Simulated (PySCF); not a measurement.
Structure problem from calculated spectra and properties.

Formula: C7H7FO.

* 13C NMR: chemical shifts (computed TMS as zero) by class: 169.6 (1 C), 158.0 (1 C), 152.9 (1 C), 146.2 (1 C), 86.4 (1 C), 86.3 (1 C), 84.7 (1 C) ppm [GIAO PBE0/pcSseg-1]
* Rotational structure: rotational constants A, B, C: 3.748, 1.218, 1.168 GHz [GFN2-xTB]
* Polarisability: 76.5 au [B3LYP/def2-SVPD]
* NMR, other nuclei: isotropic shieldings of nuclei other than C and H, by class: 107 (1 O), 426 (1 F) ppm [GIAO PBE0/pcSseg-1]
* Dipole: 1.54 D [B3LYP/def2-SVPD]
* Triplet: lowest triplet excitation (Tamm–Dancoff): 3.14 eV [TDA B3LYP/def2-SVPD]
* UV, strongest line: among the 8 lowest singlet transitions: S5 at 6.40 eV (194 nm, f = 0.059) [TDDFT B3LYP/def2-SVPD]
* UV, first state: lowest singlet excitation: 4.48 eV (277 nm, f = 0.001) [TDDFT B3LYP/def2-SVPD]
* 1H NMR: chemical shifts (computed TMS as zero) by class: 7.47 (1 H), 7.40 (1 H), 7.11 (1 H), 5.86 (1 H), 5.35 (1 H), 5.23 (1 H), 4.80 (1 H) ppm [GIAO PBE0/pcSseg-1]

Gas-phase values; electronic properties from PySCF, density fitting. Levels stand in brackets. The structure is a single GFN2-xTB conformer in the gas phase; no vibrational or solvent corrections. Each NMR value is the plain mean over a class of atoms that symmetry, rotation or inversion makes alike.

Question: What is the compound? Reason from the data.

Answer: Numbering: `[F:1][CH2:2][C:3]1=[CH:4][C@@H:5]2[CH:6]=[CH:7][C@H:8]1[O:9]2`. Its formula, C7H7FO, gives 4 degrees of unsaturation: 2 rings and 2 π bonds in the structure found. 7 carbons fall into 7 classes; from least to most shielded: fully substituted alkene carbon [C3] (169.6 ppm), alkene CH carbon [C6] (158.0 ppm), alkene CH carbon [C7] (152.9 ppm), alkene CH carbon [C4] (146.2 ppm), ring sp3 carbon bound to oxygen [C5] (86.4 ppm), sp3 C–F carbon [C2] (86.3 ppm), ring sp3 carbon bound to oxygen [C8] (84.7 ppm). Hydrogen classes from least to most shielded: 1 H on an alkene CH carbon, C6 (7.47 ppm), 1 H on an alkene CH carbon, C7 (7.40 ppm), 1 H on an alkene CH carbon, C4 (7.11 ppm), 1 H on an sp3 C–F carbon, C2 (5.86 ppm), 1 H on an sp3 carbon bound to oxygen, C5 (5.35 ppm), 1 H on an sp3 C–F carbon, C2 (5.23 ppm), 1 H on an sp3 carbon bound to oxygen, C8 (4.80 ppm). The other shieldings belong to: 107 ppm, cyclic ether oxygen [O9]; 426 ppm, alkyl fluorine [F1]. S1 is mainly HOMO→LUMO (weight 0.98); the largest Löwdin shares of the orbital it empties are 0.21 on an alkene CH carbon, 0.20 on the fully substituted alkene carbon and 0.17 on each of 2 atoms of one kind (alkene CH carbon), of the orbital it fills 0.20 on an alkene CH carbon, 0.19 on an alkene CH carbon, 0.15 on an alkene CH carbon and 0.15 on the fully substituted alkene carbon. The optimised geometry has point group C1 and is an asymmetric top. Structure: `FCC1=C[C@@H]2C=C[C@H]1O2`. Computed isomers that give other values at the same levels: `OCc1ccc(F)cc1` (rotational constant A: 4.596 GHz; this holds for the one conformer computed); `FCOc1ccccc1` (lowest singlet excitation: 5.27 eV (235 nm, f = 0.015)); `COc1ccccc1F` (rotational constant A: 2.541 GHz; this holds for the one conformer computed). The assignments are read from this structure; whether some other isomer fits the data as well wasn't checked. The mirror image fits equally.

The values belong to the conformer `[F:1][CH2:2][C:3]1=[CH:4][C@@H:5]2[CH:6]=[CH:7][C@H:8]1[O:9]2`: F1–C2–C3–C4 6°.

Cost: 5 timed runs behind this (inputs of 16 atoms) took 41 to 51 s of wall time each (median 43 s), on one thread (processor not recorded). Of these: TDDFT B3LYP/def2-SVPD (2 runs), 41 to 43 s each; PBE0/pcSseg-1 NMR shielding, 42 s. The times give a sense of scale, and aren't a controlled comparison.
